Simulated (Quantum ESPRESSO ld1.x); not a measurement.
Species: Po57+. Configuration: [Ar] 3d9. Method: Dirac Kohn-Sham, BLYP, spin-unpolarised, spherical densities, point nucleus; open shells are shared between the two j in proportion to 2j + 1; computed with ld1.x of Quantum ESPRESSO 7.5.

Unscreened Slater integrals over Kohn-Sham orbitals (eV). Large and small components are both included. Empty in this configuration: 4p1/2, 4p3/2, 4s1/2.

| integral | value |
|---|---|
| F0(4p3/2,4p3/2) | 72.059 |
| F2(4p3/2,4p3/2) | 36.996 |
| F0(4p3/2,4p1/2) | 74.383 |
| G2(4p3/2,4p1/2) | 36.797 |
| F0(4p3/2,4s1/2) | 73.718 |
| G1(4p3/2,4s1/2) | 48.768 |
| F0(4p3/2,3d5/2) | 91.240 |
| F2(4p3/2,3d5/2) | 26.976 |
| G1(4p3/2,3d5/2) | 8.5923 |
| G3(4p3/2,3d5/2) | 8.7938 |
| F0(4p3/2,3d3/2) | 91.807 |
| F2(4p3/2,3d3/2) | 26.466 |
| G1(4p3/2,3d3/2) | 8.5740 |
| G3(4p3/2,3d3/2) | 8.6207 |
| F0(4p1/2,4p1/2) | 77.093 |
| F0(4p1/2,4s1/2) | 76.291 |
| G1(4p1/2,4s1/2) | 50.219 |
| F0(4p1/2,3d5/2) | 96.320 |
| G3(4p1/2,3d5/2) | 9.7344 |
| F0(4p1/2,3d3/2) | 96.956 |
| G1(4p1/2,3d3/2) | 9.5577 |
| F0(4s1/2,4s1/2) | 75.595 |
| F0(4s1/2,3d5/2) | 94.420 |
| G2(4s1/2,3d5/2) | 9.1998 |
| F0(4s1/2,3d3/2) | 94.988 |
| G2(4s1/2,3d3/2) | 9.0647 |
| F0(3d5/2,3d5/2) | 163.41 |
| F2(3d5/2,3d5/2) | 84.214 |
| F4(3d5/2,3d5/2) | 54.412 |
| F0(3d5/2,3d3/2) | 165.88 |
| F2(3d5/2,3d3/2) | 84.957 |
| G2(3d5/2,3d3/2) | 82.850 |
| G4(3d5/2,3d3/2) | 53.497 |
| F0(3d3/2,3d3/2) | 168.51 |
| F2(3d3/2,3d3/2) | 85.895 |

Timing: the calculation behind this took 0.98 s of wall time on one thread (processor not recorded).
